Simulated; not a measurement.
`NC[CH2][SbH2]` + `C#CO` → `C#C[O][SbH2]` + `CCN`  (ligand exchange at the Sb–C bond)

Program: an electronic-structure code. Geometries: PBE0-D4/def2-TZVP. ΔE: electronic, gas phase. CCSD(T)/CBS adds triple-zeta CCSD(T) − MP2 to the extrapolated MP2 energy (def2 sets, frozen cores). This one scheme is used for every species. DFT in def2-TZVPP. HSE06 is defined as in plane-wave codes. def2 core potentials past Kr. For Sb outer-core shells are correlated without core-valence functions, which leaves a few kJ/mol of doubt a bond. One conformer a species, not always the lowest.

```tsv
level	ΔE (kJ/mol)	difference from CCSD(T)/CBS
LDA (SPW92)	-36.4	3.7
revPBE-D4	-46.9	-6.8
BLYP-D4	-58.3	-18.2
r2SCAN-D4	-50.0	-9.9
B97M-V	-60.9	-20.8
PBE0-D4	-41.2	-1.1
r2SCAN0-D4	-44.1	-4.0
HSE06-D4	-41.1	-1.0
BHLYP-D4	-52.1	-12.0
CAM-B3LYP-D4	-53.3	-13.2
ωB97X-V	-48.6	-8.5
ωB97M-V	-44.9	-4.8
PBE-QIDH	-38.8	1.3
PBE	-48.1	-8.0
revPBE	-51.2	-11.1
BLYP	-62.4	-22.3
r2SCAN	-50.7	-10.6
PBE0	-43.1	-3.0
r2SCANh	-48.2	-8.1
r2SCAN0	-44.9	-4.8
HSE06	-42.9	-2.8
BHLYP	-54.9	-14.8
CAM-B3LYP	-55.3	-15.2
LC-ωPBE	-45.1	-5.0
RPA@PBE/def2-TZVPP	-41.8	-1.7
HF/def2-SVP	-50.6	-10.5
MP2/def2-SVP	-41.3	-1.2
CCSD/def2-SVP	-41.8	-1.7
CCSD(T)/def2-SVP	-41.6	-1.5
HF/def2-TZVPP	-57.5	-17.4
MP2/def2-TZVPP	-36.9	3.2
SCS-MP2/def2-TZVPP	-43.6	-3.5
CCSD/def2-TZVPP	-39.6	0.5
CCSD(T)/def2-TZVPP	-38.7	1.4
HF/def2-QZVPP	-60.2	-20.1
MP2/def2-QZVPP	-38.6	1.5
SCS-MP2/def2-QZVPP	-45.0	-4.9
HF/CBS(def2)	-60.6	-20.5
MP2/CBS(def2)	-38.3	1.8
CCSD/CBS(def2)	-41.0	-0.9
CCSD(T)/CBS	-40.1	0
```

Largest T1 diagnostic among the species: 0.015.

Leaving LDA and LC-ωPBE aside and taking each functional with its dispersion term where it has one, the values spread over 22.1 kJ/mol, from B97M-V to PBE-QIDH. LDA lies +11.8 kJ/mol from PBE without D4. From BLYP to BHLYP (50 % exact exchange), in def2-TZVPP and without D4, ΔE moves by +7.6 kJ/mol.

CCSD(T)/CBS has its own doubt, a few kJ/mol and more with outer-core shells, so smaller differences from it don't rank the levels.

Wall-clock times of runs on species here (5 to 12 atoms): BLYP-D4/def2-TZVPP single point (4 runs), 0.4 to 2.6 s each; PBE-D4/def2-TZVPP single point (4 runs), 0.5 to 3.2 s each; CCSD(T)/def2-SVP single point (4 runs), 0.3 to 10 s each; wB97X-V/def2-TZVPP single point (4 runs), 1.1 to 10 s each; MP2/def2-QZVPP single point (3 runs), 8.5 to 29 s each; PBE0-D4/def2-TZVP vibrational analysis (4 runs), 10 s to 3.1 min each. They ran on 2 to 4 threads of various AMD EPYC and Arm Neoverse processors (where recorded). Some hosts were shared, so the times are rough. The program was a development build.
